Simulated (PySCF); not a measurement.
## Structure from NMR data

The spectra below were simulated for a compound C7H11ClO.

1H NMR (600 MHz, computed): δ 6.78 (br s, 1H), 6.27 (br s, 1H), 1.25 (s, 9H).

13C{1H} NMR (computed): δ 179.9 (C), 165.1 (C), 137.3 (CH2), 39.6 (C), 30.3 (CH3, 3C).

Method: GIAO PBE0/pcSseg-1 shieldings, GFN2-xTB geometry, in PySCF (no solvent model, relativity neglected, rapidly exchanging positions averaged, one conformer).

Shifts are taken against calculated references (same method and geometry level): 1H (σref 31.72), 13C (σref 186.93) vs TMS.

Q: Choose the structure that fits.
A. C=C(C(=O)Cl)C(C)(C)C
B. C=C[C@H](C(=O)Cl)C(C)C
C. O=C(Cl)C1CCCCC1

A: A. 

Rings plus π bonds: 2 (no ring in the answer). 5 carbon signals for 7 carbons: some carbons are equivalent by symmetry or fast rotation. Carbon types of the structure: 3 × C, 1 × CH2, 3 × CH3, which accounts for all hydrogens. δC 179.9: carbonyl carbon. δC 165.1: α carbon of a C=C–C=O unit. δC 137.3: β carbon of a C=C–C=O unit; conjugation with the carbonyl draws π density from the β position. δC 39.6: allylic quaternary sp3 carbon; a saturated carbon with 4 carbon neighbours and no heteroatom attached. δC 30.3: methyl carbon; aliphatic region, no heteroatom directly attached.

The others: C=C[C@H](C(=O)Cl)C(C)C would give 7 carbon signals, not 5; O=C(Cl)C1CCCCC1 would give 7 signals for carbon-bound and other non-exchanging H, not 3.

Carbons that carry Cl, above all several Cl atoms, come out too deshielded, partly because spin–orbit coupling is missing. Shifts are as computed. Against solution values, carbons near 30 ppm lie about +3 ppm off and those near 130 ppm about +5 ppm; carbons on Cl a further +6 ppm. Of 1211 compounds with measured shifts, 218 miss one by over three times the rms of a fit or turn the order of signals round; such compounds aren't used in these exercises. No couplings were computed; multiplicities are counted from neighbouring protons, with m where these are inequivalent, close in shift, in a saturated or five-membered ring or joined by F or P, and br s for small geminal =CH2 splittings.

Timing: 3 timed runs behind this (PBE0/pcSseg-1 NMR shielding; inputs of 20 atoms) needed 36 s to 2.8 min of wall time each, on one thread of Arm Neoverse V2 (where recorded). Some hosts were shared with other jobs, which can slow a run.
